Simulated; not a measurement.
The numbers below are computed, except where a source is named.
Si II, configuration [Ne] 3s2 4s1 (not the ground configuration).

Code: a radial shooting solver on a logarithmic mesh with Libxc functionals. Model: scalar-relativistic Kohn-Sham, AM05, spin-unpolarised, spherical densities, finite nucleus; Fermi nuclear charge, rms radius 3.1224 fm.

Energy parts (hartree):
part                      energy
total                 -288.36377
kinetic                288.89437
electron-nucleus      -682.81043
Hartree                124.87303
exchange-correlation   -19.32074

Orbitals (lengths in bohr, moments of r in powers of bohr; <r^-3> diverges for s and p1/2; r(90%) holds 90 % of the orbital's charge):
1s: occ. 2; eigenvalue (hartree) -65.95708; <r^4> 0.0007273; r(90%) 0.199
2s: occ. 2; eigenvalue (hartree) -5.66064; <r^4> 0.2766; r(90%) 0.896
2p: occ. 6; eigenvalue (hartree) -4.06385; <r^-3> 48.36; <r^4> 0.2946; r(90%) 0.902
3s: occ. 2; eigenvalue (hartree) -0.83491; <r^4> 32.53; r(90%) 2.95
4s: occ. 1; eigenvalue (hartree) -0.23256; <r^4> 1282; r(90%) 7.38

The highest occupied level is 4s at -6.328 eV. Summed over all electrons, <r^2> = 41.91 bohr^2, which gives a Langevin (diamagnetic) susceptibility term of -33.2 x 10^-6 cm^3/mol. The density falls to 0.001 e/bohr^3 at r = 4.75 bohr. The electron density at the nucleus is 1903 e/bohr^3 (large components only).

Timing: the calculation behind this took 0.08 s of wall time on one thread (processor not recorded).
